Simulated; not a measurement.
Computed with an electronic-structure code on PBE0-D4/def2-TZVP structures; ΔE is electronic, products minus reactants. CCSD(T)/CBS is the MP2 limit (def2-TZVPP, def2-QZVPP) plus CCSD(T) − MP2 in def2-TZVPP, frozen cores. This one scheme is used for every species. One conformer a species, not always the lowest.

Consider the formal exchange of groups at the Si–Cl bond: `CO[SiH](Cl)OC` + `C=CC` → `C=CC[SiH](OC)OC` + HCl.

```csv
species,CCSD(T)/CBS(def2) energy (Eh)
`CO[SiH](Cl)OC`,-979.64935
`C=CC`,-117.74610
`C=CC[SiH](OC)OC`,-636.97303
HCl,-460.38127
```

Question: Work out ΔE.

Answer: ΔE = (-636.97303) + (-460.38127) − (-979.64935) − (-117.74610) = 0.04115 Eh = +108.0 kJ/mol.

Largest T1 diagnostic among the species: 0.011.

The D4 term adds −8.0 kJ/mol with B3LYP and −5.3 kJ/mol with PBE0; it sums over pairs of atoms, weighted by their polarisabilities, and B3LYP, whose exchange is more repulsive, gets the larger term. In def2-TZVPP, CCSD(T) changes the Hartree–Fock value by −22.7 kJ/mol (the triples alone add −2.3 kJ/mol) and MP2 changes it by −19.1 kJ/mol.

B3LYP here is the variant with VWN-RPA as its local correlation; programs differ in this.

Wall times of runs on species here (2 to 20 atoms): CCSD(T)/def2-QZVPP single point, 0.95 s on 2 threads; PBE0-D4/def2-TZVP relaxation (4 runs), 0.65 to 71 s each on 2 to 3 threads, plus one NVIDIA H100 GPU for 2 of the runs. The processor was AMD EPYC 7R13 (where recorded). Some hosts and some GPUs were shared, so the times are rough. The program was a development build.
